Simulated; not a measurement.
Trial structure: [HfCl3(OH)]+, start shape: square pyramidal with the centre at the apex.

```xyz
6

Hf    -0.2578    -0.0411     0.8811
Cl    -0.2578    -2.0760    -0.0678
Cl    -2.2889    -0.0411    -0.0660
Cl    -0.2578     1.9934    -0.0676
O      1.4021    -0.0411     0.1070
H      1.6603     0.2058    -0.7866
```
Charge +1, spin multiplicity 2.

The numbers are results of PBE0/def2-TZVP with def2 ECPs, unrestricted, not measurements.

After 17 energy evaluations the energy has fallen by 2.49 eV and the intended bonds are there, in a shape that is four-coordinate with largest angles of 117° and 117°, with a short Cl···Cl contact of 2.74 Å. The end point (Cs): minimum.

Final geometry:
Distances (Å): Hf1–Cl2 2.286, Hf1–Cl3 2.421, Hf1–Cl4 2.421, Hf1–O5 1.854, O5–H6 0.961; angles (°): Cl2–Hf1–Cl3 117.0, Cl2–Hf1–Cl4 117.0, Cl2–Hf1–O5 115.2, Cl3–Hf1–Cl4 68.8, Cl3–Hf1–O5 115.5, Cl4–Hf1–O5 115.5, Hf1–O5–H6 173.9.

At the end point <S²> = 0.76. Spin–orbit coupling is left out, which matters for heavy atoms. The multiplicity was held at 2; other spin states were not compared, and one may lie lower. Bonds are judged by distance (1.2 times the sum of covalent radii, 1.32 for bridging hydrogen, 1.5 where pieces are held stiffly; atoms across a flat four-ring of two O, N, S or halogen bridges, and doubly bridged s-block atoms, are not joined).
